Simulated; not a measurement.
Species: Es LXXXII. Configuration: [Ar] (the NIST ground configuration). Calculated with a radial shooting solver on a logarithmic mesh with Libxc functionals: Dirac Kohn-Sham, B86b exchange with PBE correlation, spin-unpolarised, spherical densities, finite nucleus; Fermi nuclear charge, rms radius 5.85 fm (estimated from 0.836 A^(1/3) + 0.57 fm).

Unscreened Slater integrals over Kohn-Sham orbitals (hartree). Large and small components are both included. Empty in this configuration: 3d3/2.

F0(3p3/2,3p3/2): 6.7881
F2(3p3/2,3p3/2): 3.3346
F0(3p3/2,3p1/2): 7.2261
G2(3p3/2,3p1/2): 3.2310
F0(3p3/2,3s1/2): 6.9816
G1(3p3/2,3s1/2): 4.4360
F0(3p3/2,2p3/2): 8.9990
F2(3p3/2,2p3/2): 2.4124
G0(3p3/2,2p3/2): 0.98829
G2(3p3/2,2p3/2): 1.0776
F0(3p3/2,3d3/2): 7.2397
F2(3p3/2,3d3/2): 3.3449
G1(3p3/2,3d3/2): 3.2878
G3(3p3/2,3d3/2): 2.2409
F0(3p1/2,3p1/2): 7.8138
F0(3p1/2,3s1/2): 7.4780
G1(3p1/2,3s1/2): 4.4850
F0(3p1/2,2p3/2): 10.077
G2(3p1/2,2p3/2): 1.1460
F0(3p1/2,3d3/2): 7.8252
G1(3p1/2,3d3/2): 4.2733
F0(3s1/2,3s1/2): 7.2181
F0(3s1/2,2p3/2): 9.3547
G1(3s1/2,2p3/2): 0.98731
F0(3s1/2,3d3/2): 7.5048
G2(3s1/2,3d3/2): 2.9634
F0(2p3/2,2p3/2): 17.892
F2(2p3/2,2p3/2): 8.4818
F0(2p3/2,3d3/2): 10.104
F2(2p3/2,3d3/2): 3.3923
G1(2p3/2,3d3/2): 3.0340
G3(2p3/2,3d3/2): 1.7508
F0(3d3/2,3d3/2): 8.0388
F2(3d3/2,3d3/2): 4.1149

The run behind this took 0.08 s of wall time on one thread (processor not recorded).
